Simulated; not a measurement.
Reactions of `FCO[SiH2][SiH3]`.

Calculated with an electronic-structure code (gas phase, PBE0-D4/def2-TZVP geometries, no zero-point term in ΔE). CCSD(T)/CBS adds triple-zeta CCSD(T) − MP2 to the extrapolated MP2 energy (def2 sets, frozen cores). This one scheme is used for every species. Double bonds are as drawn, so ΔE can hold a change between cis and trans. For Br outer-core shells are correlated without core-valence functions, which leaves a few kJ/mol of doubt a bond. Scalar relativity is left out up to krypton. Each species was taken in one conformer, which may not be the lowest.

Task: Order these by ΔE at CCSD(T)/CBS, lowest first. (An estimate is asked.)
A. `FCO[SiH2][SiH3]` + `OC[SiH2]Br` → `O[SiH2]OCF` + `[SiH3]C[SiH2]Br`
B. `FCO[SiH2][SiH3]` + `O[Si](O)(F)Cl` → `O[Si](F)(Cl)O[SiH3]` + `FCO[SiH3]`
C. `FCO[SiH2][SiH3]` + `CC(C)S` → `CC(C)S[SiH3]` + `FCO[SiH3]`
D. `FCO[SiH2][SiH3]` + `F/C=C/Br` → `FCO[SiH2]Br` + `F/C=C/[SiH3]`
E. `FCO[SiH2][SiH3]` + `OBCl` → `[SiH3][SiH2]OBCl` + `OCF`
F. `FCO[SiH2][SiH3]` + `CCN` → `CCNCF` + `O[SiH2][SiH3]`

Result: A (-235.7 kJ/mol), D (-187.0 kJ/mol), B (-108.8 kJ/mol), C (-61.1 kJ/mol), F (-28.2 kJ/mol), E (-1.4 kJ/mol).

Largest T1 diagnostic: 0.013, for `[SiH3][SiH2]OBCl`.

Wall-clock times of runs on species here: PBE0-D4/def2-TZVP vibrational analysis (10 runs), 24 s to 2.1 min each. They ran on 2 to 4 threads of AMD EPYC 7R13 or Arm Neoverse V1 (where recorded). Some shared hosts; development build.
